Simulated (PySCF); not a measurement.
Several structures and their simulated spectra, in scrambled order.

A. SMILES C=COC(=O)/C=C/C
B. `C(/C=C\C(C=C)C=C)(F)(F)F`
C. `O=C([C@@]1(OC)C[SiH2]1)C`

Spectrum 1. $^{1}$H NMR (500 MHz, computed): δ 3.43 (s, 3H), 3.11 (m, 1H), 2.86 (m, 1H), 2.49 (s, 3H), 2.13 (m, 1H), 1.49 (m, 1H). $^{13}$C{$^{1}$H} NMR (computed): δ 213.4 (C), 79.3 (C), 56.9 (CH3), 24.4 (CH3), 13.7 (CH2).

Spectrum 2. $^{1}$H NMR (500 MHz, computed): δ 6.28 (m, 1H), 5.93 (m, 2H), 5.79 (m, 1H), 5.59 (m, 2H), 5.38 (m, 2H), 4.05 (m, 1H). $^{13}$C{$^{1}$H} NMR (computed): δ 154.2 (CH), 145.6 (CH), 132.8 (C), 125.0 (CH), 123.0 (CH2), 59.1 (CH).

Spectrum 3. $^{1}$H NMR (500 MHz, computed): δ 7.98 (m, 1H), 7.56 (m, 1H), 6.02 (d, 1H), 5.11 (m, 1H), 4.83 (m, 1H), 2.13 (d, 3H). $^{13}$C{$^{1}$H} NMR (computed): δ 168.2 (C), 158.9 (CH), 149.5 (CH), 128.4 (CH), 101.4 (CH2), 22.5 (CH3).

Method: geometry: GFN2-xTB, GIAO PBE0/pcSseg-1 shieldings, in PySCF 2.14 (rapidly exchanging positions averaged, single conformer, non-relativistic Hamiltonian, gas phase).

Scale: $^{1}$H and $^{13}$C vs TMS (reference shieldings calculated alike). Splittings of carbon signals by F and P are missing where no couplings were computed. Where no couplings were computed, multiplicities follow the n + 1 count of equivalent neighbours, and m marks all less simple cases (inequivalent or close neighbours, rings, F or P nearby). Shifts are as computed. Against solution values, carbons near 30 ppm lie about +3 ppm off and those near 130 ppm about +5 ppm. Of 1211 compounds with measured shifts, 218 miss one by over three times the rms of a fit or turn the order of signals round; such compounds aren't used in these exercises.

Task: Which spectrum belongs to which compound?

Result: 1–C, 2–B, 3–A.

- Spectrum 1 (C): 5 $^{13}$C signals; δC 213.4 is a ketone carbonyl carbon; δC 79.3 is a three-membered-ring carbon.
- Spectrum 2 (B): 6 $^{13}$C signals; δC 154.2 is an alkene CH; δC 145.6 is an alkene CH.
- Spectrum 3 (A): 6 $^{13}$C signals; δC 168.2 is an ester carbonyl carbon; δC 158.9 is a β carbon of a C=C–C=O unit.

Time and hardware: 3 timed runs behind this (PBE0/pcSseg-1 NMR shielding; inputs of 16 to 20 atoms) took 21 s to 1.7 min of wall time each, on one thread of Arm Neoverse V1 or Intel Xeon at 2.5 GHz (where recorded). Some hosts were shared with other jobs, which can slow a run.
